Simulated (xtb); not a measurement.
Al15As15H36 rod of 6 cages (charge 0, multiplicity 1), GFN2-xTB run with xtb. The run did not converge; its last values are not results.

```
xtb start.xyz --ohess tight --gfn 2 --chrg 0 --uhf 0 --iterations 400

# start.xyz
66

Al    -0.707200     2.122800    -0.705800
As    -2.122200     0.707800     0.709200
As     0.707800     0.707800    -2.120800
As     0.707800     3.537800     0.709200
Al    -3.537200    -0.707200    -0.705800
Al    -0.707200    -0.707200    -3.535800
Al    -0.707200    -0.707200     2.124200
Al     2.122800    -0.707200    -0.705800
Al     2.122800     2.122800    -3.535800
Al     2.122800     2.122800     2.124200
Al     2.122800     4.952800    -0.705800
As    -2.122200    -2.122200    -2.120800
As     0.707800    -2.122200     0.709200
As     0.707800     0.707800     3.539200
As     3.537800     0.707800     0.709200
As     3.537800     3.537800    -2.120800
Al    -0.707200    -3.537200    -0.705800
Al     4.952800     2.122800    -0.705800
As    -4.952200    -2.122200     0.709200
As    -2.122200    -2.122200     3.539200
As     3.537800     3.537800     3.539200
As     3.537800     6.367800     0.709200
Al    -3.537200    -3.537200    -3.535800
Al    -3.537200    -3.537200     2.124200
Al     4.952800     4.952800     2.124200
As    -2.122200    -4.952200     0.709200
As     6.367800     3.537800     0.709200
Al    -6.367200    -3.537200    -0.705800
As    -4.952200    -4.952200    -2.120800
Al    -3.537200    -6.367200    -0.705800
H     -1.607800     3.023500    -1.606400
H     -3.011300     1.597000     1.598400
H     -0.181300     4.427000     1.598400
H     -4.437800     0.193500    -1.606400
H      0.193500    -1.607800    -4.436400
H     -1.607800     0.193500    -4.436400
H      3.023500    -1.607800    -1.606400
H      3.023500     1.222200    -4.436400
H      1.222200     3.023500    -4.436400
H      1.222200     5.853500    -1.606400
H      1.597000    -3.011300     1.598400
H     -0.181300     1.597000     4.428400
H      1.597000    -0.181300     4.428400
H      4.427000    -0.181300     1.598400
H      4.427000     4.427000    -3.009900
H      0.193500    -4.437800    -1.606400
H      5.853500     1.222200    -1.606400
H     -5.841300    -1.233000     1.598400
H     -3.011300    -1.233000     4.428400
H     -1.233000    -3.011300     4.428400
H      2.648700     4.427000     4.428400
H      4.427000     2.648700     4.428400
H      2.648700     7.257000     1.598400
H      4.427000     7.257000    -0.179900
H     -2.636500    -4.437800    -4.436400
H     -4.437800    -2.636500    -4.436400
H     -4.437800    -4.437800     3.024900
H      5.853500     5.853500     3.024900
H     -1.233000    -5.841300     1.598400
H      7.257000     2.648700     1.598400
H      7.257000     4.427000    -0.179900
H     -7.267800    -2.636500    -1.606400
H     -7.267800    -4.437800     0.194900
H     -5.841300    -5.841300    -3.009900
H     -2.636500    -7.267800    -1.606400
H     -4.437800    -7.267800     0.194900
```

The last lines of the output:

```
        77        2.0000           -0.3655720              -9.9477
        78        1.6637           -0.3366436              -9.1605 (HOMO)
        79        0.2908           -0.3334422              -9.0734 (LUMO)
        80        0.0454           -0.3315510              -9.0220
        81        0.0000           -0.3245546              -8.8316
        82                         -0.3125878              -8.5059
        83                         -0.3101628              -8.4400
       ...                                ...                  ...
       306                         10.8590812             295.4906
      -------------------------------------------------------------
                  HL-Gap            0.0032014 Eh            0.0871 eV
             Fermi-level           -0.3351247 Eh           -9.1192 eV


         :::::::::::::::::::::::::::::::::::::::::::::::::::::
         ::                     SUMMARY                     ::
         :::::::::::::::::::::::::::::::::::::::::::::::::::::
         :: total energy            -105.785473356460 Eh    ::
         :: gradient norm             20.516458438883 Eh/a0 ::
         :: HOMO-LUMO gap              0.087115716645 eV    ::
         ::.................................................::
         :: SCC energy              -106.146677664941 Eh    ::
         :: -> isotropic ES          -54.991980579053 Eh    ::
         :: -> anisotropic ES         -0.867916180353 Eh    ::
         :: -> anisotropic XC         -0.151251092888 Eh    ::
         :: -> dispersion             -0.159776453801 Eh    ::
         :: repulsion energy           0.361204308481 Eh    ::
         :: add. restraining           0.000000000000 Eh    ::
         :: total charge              -0.000000001179 e     ::
         :::::::::::::::::::::::::::::::::::::::::::::::::::::

last geometry written to: xtblast.xyz

########################################################################
[ERROR] Program stopped due to fatal error
-7- Geometry optimization failed
-6- xtb_geoopt: Trying to recover from failed geometry optimization
-5- xtb_geoopt: Geometry optimization did not converge
-4- optimizer_ancopt: Could not relax/optimize structure
-3- optimizer_relax: SCF not converged, aborting...
-2- xtb_calculator_singlepoint: Electronic structure method terminated
-1- scf: Self consistent charge iterator did not converge
########################################################################
```
